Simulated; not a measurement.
Consider the isomerisation: `[CH3][SnH2][NH][SiH3]` → `C[SiH2][NH][SnH3]`.

Computed with an electronic-structure code on PBE0-D4/def2-TZVP structures; ΔE is electronic, products minus reactants. CCSD(T)/CBS adds triple-zeta CCSD(T) − MP2 to the extrapolated MP2 energy (def2 sets, frozen cores). DFT in def2-TZVPP. def2 core potentials past Kr. For Sn outer-core shells are correlated without core-valence functions, which leaves a few kJ/mol of doubt a bond. One conformer a species, not always the lowest.

`[CH3][SnH2][NH][SiH3]`:

```xyz
13

C    -1.262   -0.611   -1.606
Sn    0.636    0.270   -1.197
N     1.091   -0.137    0.741
Si    0.185    0.325    2.116
H    -1.201   -1.690   -1.464
H    -2.004   -0.202   -0.920
H    -1.570   -0.399   -2.630
H     1.909   -0.423   -2.103
H     0.589    1.969   -1.412
H     2.007   -0.536    0.884
H    -1.095    0.894    1.608
H    -0.132   -0.821    3.017
H     0.847    1.361    2.963
```

`C[SiH2][NH][SnH3]`:

Cartesian coordinates in Å:
```
C -0.744 -1.575 -0.383
Si 0.541 -0.998 0.844
N 0.567 0.719 0.850
Sn -0.016 1.976 -0.626
H -1.736 -1.192 -0.131
H -0.793 -2.667 -0.387
H -0.500 -1.258 -1.401
H 1.855 -1.606 0.470
H 0.218 -1.507 2.209
H 1.110 1.172 1.569
H 0.519 3.523 -0.149
H -1.717 1.915 -0.759
H 0.695 1.498 -2.105
```

```
         level  ΔE (kJ/mol)
       ωB97X-V        -16.3
           PBE        -14.8
        r2SCAN        -17.7
CCSD/CBS(def2)        -10.7
```

(1) What does CCSD(T)/CBS give? (Estimate.)

Largest T1 diagnostic among the species: 0.012.

## Answers

(1) The calculation gave: -10.2 kJ/mol. The listed levels differ from it by -6.1, -4.6, -7.5, -0.5 kJ/mol.

CCSD(T)/CBS has its own doubt, a few kJ/mol and more with outer-core shells, so smaller differences from it don't rank the levels.

Wall-clock times of runs on species here (13 atoms): PBE0-D4/def2-TZVPP single point (2 runs), 3.9 to 4.1 s each; wB97X-V/def2-TZVPP single point (2 runs), 11 s each; PBE0-D4/def2-TZVP relaxation (2 runs), 71 to 98 s each; PBE0-D4/def2-TZVP vibrational analysis, 3.5 min; CCSD(T)/def2-TZVPP single point (2 runs), 5.6 to 5.8 min each. They ran on 4 threads of Arm Neoverse V1 or Arm Neoverse V2. The hosts were shared with other jobs. The program was a development build.
